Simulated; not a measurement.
Born–Oppenheimer molecular dynamics of C2H7AlBrF (12 atoms, charge 0, multiplicity 1). It starts at the highest image of a converged band, a first-order saddle point between two minima.

Computed with RKS PBE0-D4/def2-SVP.

```yaml
ensemble: NVE (velocity Verlet)
time_step: 0.5 fs
steps_asked: 200
starting_velocities_drawn_for: 100 K
seed: 9828
```

First frame:

```xyz
12
Properties=species:S:1:pos:R:3
Al 0.013 0.258 -0.127
F 0.008 0.073 1.660
C 1.762 -0.081 -0.901
H 1.927 -1.161 -1.055
H 1.866 0.404 -1.885
H 2.574 0.290 -0.257
C -1.750 0.003 -0.900
H -1.977 -1.069 -1.027
H -2.540 0.437 -0.267
H -1.824 0.469 -1.896
Br 0.076 2.724 0.836
H 0.042 1.410 1.705
```

**Question.** How far do the bonds stretch over the last three quarters of this one trajectory? (Pairs bonded in most of those frames.)

**Answer.** 
```
    bond  mean (Å)  spread (Å)  shortest  longest
  Al1–F2     1.741       0.028      1.71     1.78
  Al1–C3     1.945       0.012      1.93     1.97
  Al1–C7     1.944       0.007      1.93     1.96
Al1–Br11     2.764       0.076      2.67     2.92
   C3–H4     1.104       0.007      1.09     1.12
   C3–H5     1.102       0.006      1.09     1.11
   C3–H6     1.102       0.010      1.08     1.12
   C7–H8     1.105       0.011      1.09     1.12
   C7–H9     1.102       0.013      1.08     1.12
  C7–H10     1.103       0.005      1.09     1.11
Br11–H12     1.479       0.036      1.43     1.55
```

Mean temperature of the second half: 71 K. The conserved energy stayed within 0.038 meV per atom of its start (net change 0.012 meV per atom), so the integration is sound. A run of 0.1 ps of so small a system gives no equilibrium averages. The orbitals stay closed-shell, which can raise the energy where a bond breaks towards radicals; this wasn't checked here.

The run took 7.9 min on 4 threads of Arm Neoverse V1, with other jobs on the host, peak memory 0.34 GiB.
